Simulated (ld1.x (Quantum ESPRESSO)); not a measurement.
**PBE TM dataset for Am (Z = 95), fully relativistic all-electron reference.**

* Element: Am
* Generator: ld1.x (Quantum ESPRESSO) 7.5
* Type: norm-conserving Troullier–Martins (Kleinman–Bylander form)
* Functional: PBE
* Relativity: fully relativistic
* Frozen core: [Xe] 4f14 5d10 5f7
* Valence charge: 10
* Reference configuration: 6s2 6p6 6d1 7s1 7p0
* Partial waves: 6p (bound): rc 2.55 bohr; 6d (bound): rc 2.90 bohr; 6s (bound): rc 1.65 bohr
* Local potential: the s channel
* Core correction: Bessel-smoothed model core inside 0.75 bohr

Open shells are filled in proportion to 2j + 1 (rel_dist='average').

Occupied shells without a wave of their own: 7s. They enter only through the test configuration that unscreens the potential, and ld1.x also counts them in the model core charge.

All-electron outer shells of the reference configuration (PBE, scalar-relativistic, ld1.x):

| shell | level (eV) | outermost node (bohr) | outermost maximum (bohr) |
| --- | --- | --- | --- |
| 5d | -110.79 | 0.41 | 0.75 |
| 6s | -50.38 | 0.73 | 1.26 |
| 6p | -22.46 | 0.83 | 1.52 |
| 7s | -3.76 | 1.66 | 3.43 |
| 5f | -2.14 | 0.41 | 0.96 |
| 6d | -1.02 | 1.01 | 2.48 |
| 7p | -0.96 | 2.16 | 5.32 |

Task: Estimate the cutoffs (Ry, on a coarse ladder) from which the occupation-weighted sum of valence levels, in a spherical-Bessel basis at the reference potential, stays within 10 and 1 mRy of its value at 400 Ry.

Result: 50 Ry and 100 Ry.

Task: What does a ghost test show?

Result: Ghost state, extra bound levels that the all-electron valence spectrum of the same l lacks: p1/2 at -872.4 eV. A true bound ghost makes a file unfit for plane-wave use.

Task: Which valence shell sets the plane-wave cutoff?

Result: 6s: its level needs 90 Ry to come within 1 mRy, against 50 Ry for 7s.

Task: Tests: 6s2 6p6 6d0 7s2 7p0; 6s2 6p6 6d0 7s1 7p0; 6s2 6p6 6d0 7s0 7p0; 6s2 6p6 6d0 7s0 7p1; 6s2 6p6 6d0 7s0 7p2; 6s1 6p6 6d0 7s2 7p0; 6s2 6p6 6d0 7s1 7p1. Which has the largest error in its energy relative to the reference configuration, and how large is it?

Result: 6s1 6p6 6d0 7s2 7p0, with -905 meV (all-electron minus pseudo) on +53.10 eV.

ld1.x takes every shell without a wave as core, so the model core holds the 7s electrons as well and exchange and correlation see them twice. This cancels in the reference configuration, but the file is broken for other ones, and its errors say nothing about a proper core correction.

The run behind this needed 4.2 s of wall time on one thread (processor not recorded).
